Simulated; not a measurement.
C7H3BeF5⁺, that is BeMe(C6F5) with one electron fewer. Charge 1, multiplicity 2. Geometry r2SCAN-D4/def2-SVP, that of the neutral singlet; atoms count from 1.

```xyz
16

Be   -1.1969   -0.9871    0.9651
C    -2.2707   -1.8840    1.8683
H    -2.3995   -2.9090    1.4744
H    -3.2800   -1.4338    1.8969
H    -1.9503   -1.9944    2.9207
C    -0.0954   -0.0744    0.0597
C     0.9132   -0.6712   -0.7002
F     1.0170   -2.0080   -0.7293
C     1.8402    0.0596   -1.4447
F     2.7885   -0.5415   -2.1557
C     1.7588    1.4559   -1.4328
F     2.6275    2.1723   -2.1307
C     0.7650    2.1001   -0.6885
F     0.6973    3.4273   -0.6851
C    -0.1368    1.3217    0.0382
F    -1.0778    1.9664    0.7439
```

(1) Estimate the Mulliken populations from the PBE0/def2-TZVP orbitals of the program.

(2) Where does the spin sit?

(3) And the Mayer bond orders between heavy atoms (over 0.3)?

Results:

(1) 
| atom | charge (e) | spin (α − β) |
| --- | --- | --- |
| Be1 | 0.30 | 0.00 |
| C2 | -0.46 | 0.00 |
| H3 | 0.16 | 0.00 |
| H4 | 0.16 | 0.00 |
| H5 | 0.16 | 0.00 |
| C6 | -0.09 | -0.10 |
| C7 | 0.26 | 0.24 |
| F8 | -0.08 | 0.06 |
| C9 | 0.20 | 0.25 |
| F10 | -0.05 | 0.06 |
| C11 | 0.20 | -0.11 |
| F12 | -0.09 | -0.01 |
| C13 | 0.20 | 0.25 |
| F14 | -0.05 | 0.06 |
| C15 | 0.26 | 0.24 |
| F16 | -0.08 | 0.06 |
Mulliken values depend strongly on the basis.

(2) Summed by element: Be 0.00, C 0.78, H 0.00, F 0.22, of 1 unpaired in all. Largest on single atoms: C9 0.25, C13 0.25, C7 0.24.

(3) Be1–C2 1.04 (1.67 Å); Be1–C6 0.99 (1.69 Å); C6–C7 1.27 (1.40 Å); C6–C15 1.27 (1.40 Å); C7–F8 1.13 (1.34 Å); C7–C9 1.19 (1.40 Å); C9–F10 1.21 (1.33 Å); C9–C11 1.35 (1.40 Å); C11–F12 1.14 (1.32 Å); C11–C13 1.35 (1.40 Å); C13–F14 1.21 (1.33 Å); C13–C15 1.19 (1.40 Å); C15–F16 1.13 (1.34 Å).
